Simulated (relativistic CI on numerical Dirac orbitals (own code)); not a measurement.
## Sg LXX: computed level list

These numbers are calculated, not measured: Dirac-Coulomb-Breit CI, KLI orbitals optimised for each configuration, model QED, unscaled Slater integrals (own radial code, finite nucleus).

Configurations in the expansion (outside the closed core [Ar] 3d10): 4s2 4p6 4d, 4s2 4p6 4f, 4s2 4p5 4d2, 4s2 4p5 4d 4f, 4s 4p6 4d2, 4s 4p6 4d 4f, 4s2 4p6 5s, 4s2 4p6 5p, 4p6 4d3, 4p5 4d4, 4p5 4d3 4f, 4s 4p6 4f2, 4s 4p5 4f3, 4p6 4f3. Double excitations out of closed p, d and f shells are left out; levels of such configurations are missing from the list, as are those of other unlisted configurations, and high levels can miss mixing partners.

The lowest level is 4s2 4p6 4d 2D_3/2, with 100 % of that term; Hund's rules for 4s2 4p6 4d give 2D with J = 3/2, in agreement.

| No. | Configuration | Term | J | E (Ry) | % | Lifetime (s) |
| --- | --- | --- | --- | --- | --- | --- |
| 1 | 4s2 4p6 4d | 2D | 3/2 | 0.0000 | 100 |  |
| 2 | 4s2 4p6 4d | 2D | 5/2 | 9.1544 | 100 | 9.28e-08 |
| 3 | 4p5 4d2(3F) | 4D° | 3/2 | 20.2492 | 34 | 9.54e-11 |
| 4 | 4p5 4d2(3F) | 4D° | 1/2 | 20.5450 | 77 | 1.57e-11 |
| 5 | 4p5 4d2(3F) | 4F° | 5/2 | 20.7282 | 32 | 2.84e-11 |
| 6 | 4p5 4d2(3F) | 2G° | 7/2 | 20.8297 | 35 | 9.89e-08 |
| 7 | 4p5 4d2(1S) | 2P° | 3/2 | 21.9619 | 36 | 7.68e-11 |
| 8 | 4p5 4d2(3F) | 4D° | 5/2 | 29.0149 | 47 | 6.16e-10 |
| 9 | 4p5 4d2(3F) | 4G° | 9/2 | 29.3702 | 69 | 6.95e-08 |
| 10 | 4p5 4d2(3F) | 4F° | 7/2 | 29.5149 | 42 | 3.21e-11 |
| 11 | 4p5 4d2(3F) | 4D° | 3/2 | 29.7881 | 47 | 1.57e-11 |
| 12 | 4p5 4d2(3P) | 4P° | 5/2 | 29.8265 | 37 | 3.03e-11 |
| 13 | 4p5 4d2(1G) | 2H° | 11/2 | 29.9326 | 75 | 5.69e-05 |
| 14 | 4p5 4d2(3F) | 2G° | 7/2 | 30.0104 | 45 | 7.93e-10 |
| 15 | 4p5 4d2(3P) | 2S° | 1/2 | 30.2993 | 36 | 6.20e-09 |
| 16 | 4p5 4d2(1G) | 2G° | 7/2 | 30.6210 | 34 | 8.83e-11 |
| 17 | 4p5 4d2(3P) | 4D° | 5/2 | 30.6561 | 46 | 3.97e-11 |
| 18 | 4p5 4d2(3P) | 4S° | 3/2 | 30.8513 | 38 | 5.89e-11 |
| 19 | 4p5 4d2(1G) | 2G° | 9/2 | 30.9255 | 65 | 1.70e-06 |
| 20 | 4p5 4d2(1G) | 2F° | 5/2 | 31.3281 | 49 | 1.30e-12 |
| 21 | 4p5 4d2(3F) | 2D° | 3/2 | 32.5284 | 47 | 2.46e-13 |
| 22 | 4p5 4d2(3P) | 2P° | 1/2 | 33.1552 | 74 | 2.10e-13 |
| 23 | 4s2 4p6 4f | 2F° | 5/2 | 35.2545 | 60 | 1.52e-13 |
| 24 | 4s2 4p6 4f | 2F° | 7/2 | 36.1567 | 88 | 3.69e-12 |
| 25 | 4p5 4d2(3F) | 4G° | 11/2 | 38.4708 | 75 | 5.07e-08 |
| 26 | 4p5 4d2(1D) | 2D° | 5/2 | 38.8579 | 53 | 3.19e-10 |
| 27 | 4p5 4d2(3F) | 4F° | 9/2 | 39.0751 | 52 | 4.58e-08 |
| 28 | 4p5 4d2(1D) | 2F° | 7/2 | 39.4356 | 48 | 3.03e-12 |
| 29 | 4p5 4d2(1D) | 2P° | 1/2 | 39.5944 | 60 | 8.39e-11 |
| 30 | 4p5 4d2(1S) | 2P° | 3/2 | 40.8059 | 55 | 1.17e-09 |
| 31 | 4p5 4d2(3F) | 2F° | 7/2 | 41.0292 | 44 | 3.65e-13 |
| 32 | 4p5 4d2(3P) | 2P° | 3/2 | 42.0410 | 57 | 2.39e-13 |
| 33 | 4p5 4d2(3F) | 2D° | 5/2 | 42.2919 | 58 | 1.77e-13 |
| 34 | 4s2 4p5 4d 4f | 4G | 5/2 | 52.4503 | 83 | 8.93e-12 |
| 35 | 4s2 4p5 4d 4f | 2I | 11/2 | 53.3233 | 47 | 2.34e-11 |
| 36 | 4s2 4p5 4d 4f | 4G | 7/2 | 53.4270 | 36 | 4.95e-12 |
| 37 | 4s2 4p5 4d 4f | 4F | 3/2 | 53.6562 | 34 | 7.82e-13 |
| 38 | 4s2 4p5 4d 4f | 4D | 1/2 | 53.7065 | 62 | 7.68e-13 |
| 39 | 4s2 4p5 4d 4f | 4H | 9/2 | 53.8035 | 31 | 2.20e-11 |
| 40 | 4s2 4p5 4d 4f | 2D | 5/2 | 53.8336 | 29 | 8.55e-13 |
| 41 | 4s2 4p5 4d 4f | 2F | 7/2 | 54.0772 | 32 | 8.86e-13 |
| 42 | 4s2 4p5 4d 4f | 4F | 3/2 | 54.4395 | 68 | 3.88e-13 |
| 43 | 4s2 4p5 4d 4f | 4F | 5/2 | 54.5337 | 32 | 3.72e-13 |
| 44 | 4s2 4p5 4d 4f | 2H | 9/2 | 54.9043 | 39 | 3.40e-13 |
| 45 | 4s2 4p5 4d 4f | 4G | 7/2 | 55.0559 | 31 | 3.28e-13 |

Energies count from the lowest computed level; ° marks odd parity; lifetimes are radiative, by E1, M1, E2, M2, E3 decay to levels of this space only. Percentages are summed over parent terms; the parents shown are those of the largest component, closed shells are left out there.

The mean weight of the leading LS term, summed over parents, in these 45 levels is 52 %, and that of the leading jj configuration (from the same eigenvectors) 97 %, so jj coupling describes them better and the LS labels are nominal.

At this charge energies of transitions that change n are usually good to better than 1 %, and those within a shell (Δn = 0) to a few per cent.

LS names give the leading component of a level, which can be under half, so a name can repeat, a term be missing and a line seem to break the LS rules.

The run behind this took 2.7 s of wall time on one thread of Arm Neoverse N1. The host was shared with other jobs, which can slow a run.
